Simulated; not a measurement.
Reactions of CH$_{8}$FNSi$_{2}$ (`FCN[SiH2][SiH3]`).

Computed with an electronic-structure code on PBE0-D4/def2-TZVP structures; ΔE is electronic, products minus reactants. CCSD(T)/CBS is the MP2 limit (def2-TZVPP, def2-QZVPP) plus CCSD(T) − MP2 in def2-TZVPP, frozen cores. This one scheme is used for every species. Elements past krypton have def2 core potentials. For Br, Se, Sn outer-core shells are correlated without core-valence functions, which leaves a few kJ/mol of doubt a bond. Scalar relativity is left out up to krypton. One conformer a species, not always the lowest.

Order these by ΔE at CCSD(T)/CBS, lowest first. (Estimate.)
A. `FCN[SiH2][SiH3]` + `O[Si]F` → `F[Si]O[SiH3]` + `FCN[SiH3]`
B. `FCN[SiH2][SiH3]` + `B[SeH]` → `B[Se][SiH2][SiH3]` + `NCF`
C. `FCN[SiH2][SiH3]` + `[OH][SnH3]` → `[SiH3][SiH2][O][SnH3]` + `NCF`
D. `FCN[SiH2][SiH3]` + `C[SiH]1CO1` → `[SiH3]C[SiH]1CO1` + `FCN[SiH3]`
E. `FCN[SiH2][SiH3]` + `C[NH][SnH2][F]` → `C[NH][SnH2][SiH3]` + `FCN[SiH2]F`
F. `FCN[SiH2][SiH3]` + `CB(O)O` → `CB(O)OCF` + `N[SiH2][SiH3]`
G. `FCN[SiH2][SiH3]` + HBr → `[SiH3][SiH2]Br` + `NCF`

E (-26.3 kcal/mol), A (-23.8 kcal/mol), C (-15.7 kcal/mol), G (-13.6 kcal/mol), B (-5.9 kcal/mol), D (-1.4 kcal/mol), F (+2.1 kcal/mol).

Largest T1 diagnostic: 0.015, for `O[Si]F`.

Wall-clock times of runs on species here (2 to 13 atoms): PBE0-D4/def2-TZVPP single point (19 runs), 0.5 to 7.5 s each; PBE0-D4/def2-TZVP vibrational analysis (13 runs), 3.5 s to 3.7 min each. They ran on 2 to 4 threads of various AMD EPYC, Arm Neoverse and Intel Xeon processors (where recorded). Some hosts were shared, and the program was a development build.
